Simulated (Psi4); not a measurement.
C2F2N (SMILES N#C[C](F)F), doublet, at a GFN2-xTB geometry, with bond 4-1 at 1.8 times its length.

Psi4 was given this input:
```
memory 2 GB

molecule mol {
0 2
  C     0.002648   -0.068288   -0.335192
  C    -0.007926    0.204371    1.003159
  F     1.103691   -0.189634   -1.050853
  F    -1.958773   -0.377330   -1.636076
  N    -0.016898    0.435715    2.138718
}

set basis 3-21g
set reference uhf
set stability_analysis check
set scf_type pk

energy('scf')
print_variables()
```

### Question
What does this run give for the <S^2>, number of basis functions, nuclear repulsion energy, dipole moment?

### Answer

- <S^2> = 0.755
- number of basis functions = 45
- nuclear repulsion energy = 127.4047 Eh
- dipole moment = 0.95 D

The stability check gives a negative eigenvalue (-0.069), so the SCF converged on an unstable solution and a lower UHF state exists. The <S^2> and dipole moment above belong to the unstable solution.
